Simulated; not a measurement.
# Ligand exchange: NaBr + CHBrClF → NaCl + CHBr2F

Gas-phase species: NaBr, singlet; CHBrClF (bromochlorofluoromethane) `FC(Cl)Br`, singlet; NaCl, singlet; CHBr2F (dibromofluoromethane) `FC(Br)Br`, singlet. The partners trade Br for Cl: Na–Br and C–Cl bonds give way to Na–Cl and C–Br.

Shapes, held fixed at every level: PBE0-D4/def2-TZVP. Programs: an electronic-structure code. The zero-point and thermal change to 298 K, harmonic and unscaled (PBE0-D4/def2-TZVP), is -0.9 kJ/mol.

Estimate ΔH(298 K) of this reaction.

The highest level, CCSD(T)/def2-TZVPP, gives ΔH(298 K) = +19.5 kJ/mol; the levels span +17.7 to +34.1. The column of differences is taken from that level and isn't an error. No measured value is set beside it here. Relativity is left out for Br. Outer-core shells of Br, Na are correlated, in sets that cover them unevenly. Sets without diffuse functions underbind ionic bonds of s-block metals.

| level | kind | ΔH(298 K) (kJ/mol) | less CCSD(T)/def2-TZVPP |
| --- | --- | --- | --- |
| HF/def2-TZVPP | Hartree–Fock | +31.4 | +11.9 |
| PBE-D4/def2-TZVPP | GGA | +19.0 | -0.5 |
| r2SCAN0-D4/def2-TZVPP | global hybrid | +24.2 | +4.7 |
| B2PLYP/def2-TZVPP | double hybrid | +20.4 | +0.9 |
| MP2/def2-TZVPP | perturbation theory | +17.7 | -1.8 |
| CCSD/def2-SVP | coupled cluster or CI | +34.1 | +14.6 |
| CCSD/def2-TZVPP | coupled cluster or CI | +20.2 | +0.7 |
| CCSD(T)/def2-TZVPP | coupled cluster or CI | +19.5 | 0.0 |

Time and hardware: 24 timed runs behind this (inputs of 2 to 5 atoms) needed 0.15 to 66 s of wall time each (median 2.8 s), on 2 to 4 threads of AMD EPYC 7R13 or Arm Neoverse V1 (where recorded). Among them: PBE-D4/def2-TZVPP single point (4 runs), 0.5 to 1.8 s each; PBE0-D4/def2-TZVP vibrational analysis (4 runs), 4.3 to 66 s each. The times give a sense of scale, and aren't a controlled comparison. Some hosts were shared, and the program was a development build.
